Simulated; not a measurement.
`c1c[se]c(-c2ccc(-c3ccc(-c4ccc(-c5ccc[se]5)[se]4)[se]3)[se]2)c1` with charge -1. The state is a doublet with charge -1. Geometry PBE-D4/def2-SVP, that of the neutral singlet; atoms count from 1.

```tsv
atom	x (Å)	y (Å)	z (Å)
C1	2.087	8.420	2.786
C2	0.797	8.829	2.520
Se3	-0.242	7.424	1.857
C4	1.286	6.311	2.009
C5	1.268	4.916	1.643
C6	2.318	4.001	1.715
C7	2.025	2.685	1.289
C8	0.721	2.456	0.845
C9	0.131	1.243	0.359
C10	-1.172	1.012	-0.083
C11	-1.461	-0.305	-0.508
C12	-0.409	-1.219	-0.436
C13	-0.389	-2.609	-0.789
C14	0.667	-3.517	-0.715
C15	0.384	-4.837	-1.139
C16	-0.916	-5.075	-1.580
C17	-1.499	-6.297	-2.066
C18	-2.796	-6.537	-2.511
C19	-3.071	-7.870	-2.935
C20	-2.006	-8.741	-2.844
Se21	-0.478	-7.896	-2.175
Se22	-1.936	-3.478	-1.466
Se23	1.144	-0.359	0.241
Se24	-0.282	4.063	0.965
C25	2.358	7.049	2.509
H26	2.849	9.106	3.184
H27	0.363	9.827	2.653
H28	3.312	4.290	2.084
H29	2.777	1.881	1.303
H30	-1.927	1.813	-0.097
H31	-2.456	-0.599	-0.876
H32	1.661	-3.218	-0.348
H33	1.143	-5.634	-1.123
H34	-3.557	-5.741	-2.531
H35	-4.057	-8.183	-3.307
H36	-1.981	-9.805	-3.110
H37	3.345	6.596	2.676
```

Single mean-field runs in def2-TZVP are fitted with def2-universal-jkfit.

(1) Estimate the Mulliken populations of the heavy atoms from the PBE0/def2-TZVP orbitals of the program.

(2) Where does the spin sit?

(3) And the Mayer bond orders between heavy atoms (over 0.3)?

Answers

(1) 
```json
{"atom": "C1", "charge (e)": "-0.16", "spin (α − β)": "-0.06"}
{"atom": "C2", "charge (e)": "-0.26", "spin (α − β)": "0.12"}
{"atom": "Se3", "charge (e)": "0.10", "spin (α − β)": "0.03"}
{"atom": "C4", "charge (e)": "-0.04", "spin (α − β)": "-0.05"}
{"atom": "C5", "charge (e)": "0.06", "spin (α − β)": "0.14"}
{"atom": "C6", "charge (e)": "-0.21", "spin (α − β)": "-0.06"}
{"atom": "C7", "charge (e)": "-0.17", "spin (α − β)": "0.10"}
{"atom": "C8", "charge (e)": "-0.03", "spin (α − β)": "0.00"}
{"atom": "C9", "charge (e)": "-0.04", "spin (α − β)": "0.08"}
{"atom": "C10", "charge (e)": "-0.17", "spin (α − β)": "0.02"}
{"atom": "C11", "charge (e)": "-0.18", "spin (α − β)": "0.02"}
{"atom": "C12", "charge (e)": "-0.02", "spin (α − β)": "0.08"}
{"atom": "C13", "charge (e)": "-0.03", "spin (α − β)": "0.00"}
{"atom": "C14", "charge (e)": "-0.21", "spin (α − β)": "0.09"}
{"atom": "C15", "charge (e)": "-0.14", "spin (α − β)": "-0.05"}
{"atom": "C16", "charge (e)": "0.01", "spin (α − β)": "0.13"}
{"atom": "C17", "charge (e)": "-0.07", "spin (α − β)": "-0.05"}
{"atom": "C18", "charge (e)": "-0.19", "spin (α − β)": "0.12"}
{"atom": "C19", "charge (e)": "-0.17", "spin (α − β)": "-0.05"}
{"atom": "C20", "charge (e)": "-0.25", "spin (α − β)": "0.11"}
{"atom": "Se21", "charge (e)": "0.09", "spin (α − β)": "0.03"}
{"atom": "Se22", "charge (e)": "0.03", "spin (α − β)": "0.06"}
{"atom": "Se23", "charge (e)": "0.02", "spin (α − β)": "0.07"}
{"atom": "Se24", "charge (e)": "0.04", "spin (α − β)": "0.06"}
{"atom": "C25", "charge (e)": "-0.23", "spin (α − β)": "0.12"}
```
Mulliken values depend strongly on the basis.

(2) Summed by element: C 0.80, Se 0.24, H -0.03, of 1 unpaired in all. Largest on single atoms: C5 0.14, C16 0.13, C25 0.12.

(3) C1–C2 1.66 (1.38 Å); C1–C25 1.32 (1.42 Å); C2–Se3 1.14 (1.87 Å); Se3–C4 1.26 (1.90 Å); C4–C5 1.07 (1.44 Å); C4–C25 1.50 (1.39 Å); C5–C6 1.42 (1.40 Å); C5–Se24 1.18 (1.89 Å); C6–C7 1.38 (1.41 Å); C7–C8 1.33 (1.40 Å); C8–C9 1.18 (1.43 Å); C8–Se24 1.18 (1.90 Å); C9–C10 1.31 (1.40 Å); C9–Se23 1.18 (1.90 Å); C10–C11 1.40 (1.41 Å); C11–C12 1.32 (1.40 Å); C12–C13 1.18 (1.43 Å); C12–Se23 1.18 (1.90 Å); C13–C14 1.33 (1.39 Å); C13–Se22 1.19 (1.90 Å); C14–C15 1.37 (1.41 Å); C15–C16 1.37 (1.39 Å); C16–C17 1.10 (1.44 Å); C16–Se22 1.17 (1.90 Å); C17–C18 1.45 (1.39 Å); C17–Se21 1.26 (1.90 Å); C18–C19 1.30 (1.43 Å); C19–C20 1.68 (1.38 Å); C20–Se21 1.14 (1.87 Å).
